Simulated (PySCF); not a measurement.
**Removal energies of Hs⁸⁰⁺ from EOM-IP-GCCSD**

Reference: closed-shell Hs⁸⁰⁺, [Ar] 3d10; one electron is removed. Calculated with PySCF 2.14, two-component X2C-1e with screened spin-orbit coupling, an even-tempered Gaussian basis (17 s from 12 bohr⁻², ratio 2.6; 15 p from 15 bohr⁻², ratio 2.6; 10 d from 15 bohr⁻², ratio 2.6; 5 f from 15 bohr⁻², ratio 2.8); frozen [Ar]; the 90 highest virtual spinors dropped; of the others 70 kept and the rest restored at second order. No Breit or QED terms. Binding energies in eV.

```json
{"level": "3d3/2", "Koopmans": "11617.3"}
{"level": "3d5/2", "Koopmans": "11206.8"}
```

(1) How does correlation move these levels?

For comparison, the ionisation energy of Hs⁸⁰⁺ is 11200 ± 150 eV (theoretical estimate listed by NIST; NIST Atomic Spectra Database, ionization energies).

Results:

(1) 3d3/2: second order 11616.5, EOM-CCSD 11616.6; 3d5/2: second order 11206.4, EOM-CCSD 11206.4.

The PySCF run behind this needed 3.3 s on one thread of Arm Neoverse V1. The host was shared with other jobs, which can slow a run. Work shared with other runs, such as the integrals, isn't counted.
